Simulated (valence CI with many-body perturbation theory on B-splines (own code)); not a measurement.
## Cf XXXIV: key properties

Level of theory: relativistic CI+MBPT: five valence electrons over a frozen Dirac-Fock core [Kr] 4d10 4f14, radial functions for each j: 11 s, 11 p, 10 d, 8 f, 5 g, 2 h, with the one-electron correlation potential Σ1 (screened to all orders), the two-electron term Σ2, the three-electron term Σ3, Breit, model QED; selected single and double excitations, second order for the rest, scaled by the run's own slope (own B-spline code, finite nucleus).

No measured spectrum was set against this ion. As an estimate, large intervals hold to a few tenths of a per cent, small ones and those within an open d or f shell to about a per cent. Among the levels kept, up to 260 cm⁻¹ of a level comes from second order outside the variational space, and about a tenth of that is noise between levels of different J, which matters for small intervals. The list stops below the first excitations out of the core.

Levels are named by their leading jj configuration (3d3/2^4 stands for four electrons in 3d with j = 3/2), which in mixed levels can hold well under half, so a name can repeat and another be missing.

Rates and lifetimes use the calculated energies. Strong lines usually hold to 10 to 20 %, long lifetimes can be off by a factor of two.

Problem. What is the ground level?

Solution. (5s^2 5p1/2^2 5p3/2) J=3/2, composition 48 % 5s2.5p3 2P° + 27 % 5s2.5p3 2D° + 25 % 5s2.5p3 4S°, g = 1.351.

Problem. Where does the other parity begin?

Solution. At (5s^2 5p1/2^2 5d3/2) J=3/2, 994080 cm⁻¹.

Problem. Among levels below 1782000 cm⁻¹, which E1 lines absorb most strongly from the ground level?

Solution. to (5s 5p1/2^2 5p3/2^2) J=3/2 at 6.414 nm, f = 0.510; to (5s^2 5p1/2^2 5d5/2) J=5/2 at 8.456 nm, f = 0.500; to (5s 5p1/2^2 5p3/2^2) J=5/2 at 6.802 nm, f = 0.219.

Problem. Name the longest-lived excited levels whose lifetime is computed, and their main decay.

Solution. (5s^2 5p1/2 5p3/2^2) J=5/2 at 853410 cm⁻¹ lives 289 ns, mostly by E2 to (5s^2 5p1/2^2 5p3/2) J=3/2; (5s^2 5p1/2 5p3/2^2) J=1/2 at 891840 cm⁻¹ lives 138 ns, mostly by M1 to (5s^2 5p1/2^2 5p3/2) J=3/2; (5s^2 5p1/2 5p3/2^2) J=3/2 at 823850 cm⁻¹ lives 97.6 ns, mostly by M1 to (5s^2 5p1/2^2 5p3/2) J=3/2.

Problem. What is the ionisation energy?

Solution. 1115.7 eV; NIST lists 1120 ± 60 eV (theoretical).

Problem. How well does LS coupling describe the low levels?

Solution. Among the lowest 10 levels the leading LS term, summed over configurations, holds 61 % on average. For single configurations the figures are 60 % in LS and 97 % in jj coupling. Terms mix most in the J = 5/2 level at 1182600 cm⁻¹, where the leading one holds 33 %.

Run time: the calculation behind this took 2 min on one thread of Arm Neoverse V2. The host was shared, so the time is rough.
